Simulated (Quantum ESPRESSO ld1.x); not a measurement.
Species: Cf16+. Configuration: [Hg] 5f2 (the NIST ground configuration). All-electron calculation, scalar-relativistic Kohn-Sham, revPBE, spin-unpolarised, spherical densities, point nucleus. Program: ld1.x of Quantum ESPRESSO 7.5.

Radial electron density D(r) = 4 pi r^2 rho(r):

```
   r/bohr * D(r) (the largest magnitude, 196, reaches the edge; | marks zero)
0.0007952 |      *
 0.001069 |         *
 0.001437 |            *
 0.001932 |                 *
 0.002598 |                       *
 0.003493 |                              *
 0.004659 |                                   *
 0.006264 |                                       *
 0.008422 |                                       *
  0.01132 |                                     *
  0.01522 |                                  *
  0.02047 |                                     *
  0.02752 |                                               *
   0.0367 |                                                      *
  0.04934 |                                                  *
  0.06634 |                                           *
  0.08919 |                                                 *
   0.1199 |                                                   *
   0.1612 |                                     *
   0.2168 |                                   *
   0.2891 |                                     *
   0.3887 |                     *
   0.5226 |             *
   0.7026 |          *
   0.9446 |    *
     1.27 |*
    1.708 *
    2.277 *
    3.062 *
```

D(r) has 4 maxima, at r = 0.00747, 0.0385, 0.109, 0.265 bohr, and minima at 0.0156, 0.0680, 0.189 bohr, inside which lie 1.82, 10.74, 30.10 electrons.

The calculation behind this needed 0.8 s of wall time on one thread of Intel Xeon at 2.6 GHz. The host was shared, so the time is rough.
